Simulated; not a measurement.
All-electron atom: Cs II in [Kr] 4d9.5 5s2 5p6 6p0.5 (fractional occupations, a model configuration). Calculated with a radial shooting solver on a logarithmic mesh with Libxc functionals: scalar-relativistic Kohn-Sham, PBEsol, spin-polarised, spherical densities, finite nucleus; open shells are filled with parallel spins first (spin-orbit coupling, left out, can overturn this in heavy ions); Fermi nuclear charge, rms radius 4.8041 fm.

X-ray form factor f0, the Fourier transform of the density (f0(0) = 54):

sin(theta)/lambda (1/angstrom),f0 (electrons)
0.05,52.880
0.1,50.316
0.15,47.144
0.2,43.780
0.25,40.588
0.3,37.754
0.4,33.102
0.5,29.319
0.6,26.080
0.8,21.109
1,17.892
1.25,15.137
1.5,12.797
2,8.855

The calculation behind this took 0.21 s of wall time on one thread of Arm Neoverse V2. The host was shared with other jobs.
